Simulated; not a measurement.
Values are calculated unless marked as measured or tabulated.
Problem. Successive ionisation energies (eV) of one element, from differences of total energies of ions in their ground configurations, starting at charge 66: 4526.8, 4857.5, 4936.9, 5014.8, 5119.0, 5199.6, 5278.6, 5489.8, 5576.8, 9947.8, 10137.6, 10328.0, 10518.8, 10709.8, 10959.7, 11157.0, 11354.8, 11553.1, 11751.5, 12294.5, 12460.5, 12623.0. Code: a radial shooting solver on a logarithmic mesh with Libxc functionals. Model: non-relativistic Kohn-Sham, TPSS, spin-polarised, spherical densities, point nucleus; open shells are filled with parallel spins first (spin-orbit coupling, left out, can overturn this in heavy ions); meta-GGA in the generalised Kohn-Sham scheme; relativity is left out, which matters for an element this heavy. Which element is it?

Solution. Lawrencium (Z = 103). The first species listed is Lr66+ in [Kr] 4d1, the last Lr87+ in [Ne] 3s2 3p4.

Run times: 23 timed runs behind this needed 0.08 to 0.14 s of wall time each (median 0.1 s), on one thread (processor not recorded).
